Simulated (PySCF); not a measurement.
C3H12GaN, charge +1, doublet, geometry from GFN2-xTB (such geometries of metal compounds can be far from the true shape) (a state made from the parent by changing its charge; the spin is typed, not shown lowest). Base run: DF-B3LYP/6-31G** in PySCF.

PySCF was given this input:
```python
from pyscf import gto, scf, dft

mol = gto.M(
    atom='''
Ga   -0.127611    0.067919    0.105565
C     0.098464    2.117438   -0.157727
H     1.106638    2.402004    0.145501
H    -0.634998    2.628543    0.466040
H    -0.074192    2.358432   -1.207216
C     0.470570   -0.728865    1.936913
H     1.451088   -0.324147    2.188517
H     0.505173   -1.815054    1.849983
H    -0.260124   -0.436259    2.690658
C    -1.806633   -0.825940   -0.747163
H    -2.683705   -0.514177   -0.180395
H    -1.690835   -1.908639   -0.693017
H    -1.890896   -0.491964   -1.781543
N     1.471704   -0.698249   -1.224705
H     1.510995   -1.719468   -1.236399
H     2.398051   -0.373254   -0.940286
H     1.342403   -0.399556   -2.193576
''',
    basis='6-31g**',
    charge=1,
    spin=1,
    verbose=4,
)

mf = dft.UKS(mol)
mf.xc = 'b3lyp'
mf = mf.density_fit(auxbasis='def2-universal-jkfit')
mf.kernel()
```

Variants of this job, named by their change:

```json
[
 {"change": "base", "ΔE vs base (mEh)": "0.000", "grid points": "194856", "electrons on the grid": "67.00000", "outcome": "converged"},
 {"change": "grids.radi_method = delley", "ΔE vs base (mEh)": "0.003", "grid points": "210264", "electrons on the grid": "67.00000", "outcome": "converged"},
 {"change": "grids.prune = dft.gen_grid.sg1_prune", "ΔE vs base (mEh)": "-", "grid points": "-", "electrons on the grid": "-", "outcome": "input refused"},
 {"change": "grids.atom_grid = (50, 194)", "ΔE vs base (mEh)": "0.103", "grid points": "112256", "electrons on the grid": "67.00004", "outcome": "converged"},
 {"change": "grids.level = 2", "ΔE vs base (mEh)": "0.000", "grid points": "122376", "electrons on the grid": "67.00003", "outcome": "converged"},
 {"change": "grids.atom_grid = (99, 590)", "ΔE vs base (mEh)": "-0.002", "grid points": "552128", "electrons on the grid": "67.00001", "outcome": "converged"},
 {"change": "grids.level = 0", "ΔE vs base (mEh)": "-20.927", "grid points": "14184", "electrons on the grid": "67.02672", "outcome": "converged"},
 {"change": "small_rho_cutoff = 0", "ΔE vs base (mEh)": "0.000", "grid points": "194856", "electrons on the grid": "67.00000", "outcome": "converged"},
 {"change": "grids.level = 4", "ΔE vs base (mEh)": "-0.002", "grid points": "332576", "electrons on the grid": "67.00001", "outcome": "converged"},
 {"change": "grids.prune = off", "ΔE vs base (mEh)": "0.000", "grid points": "310864", "electrons on the grid": "67.00000", "outcome": "converged"},
 {"change": "grids.radi_method = gauss_chebyshev", "ΔE vs base (mEh)": "0.001", "grid points": "190584", "electrons on the grid": "67.00000", "outcome": "converged"}
]
```

Open shells are given as the SCF converged; they aren't shown to be the lowest states, and a large step between rows can be another state.

- grids.prune = dft.gen_grid.sg1_prune: ended with `IndexError: index 31 is out of bounds for axis 0 with size 19`
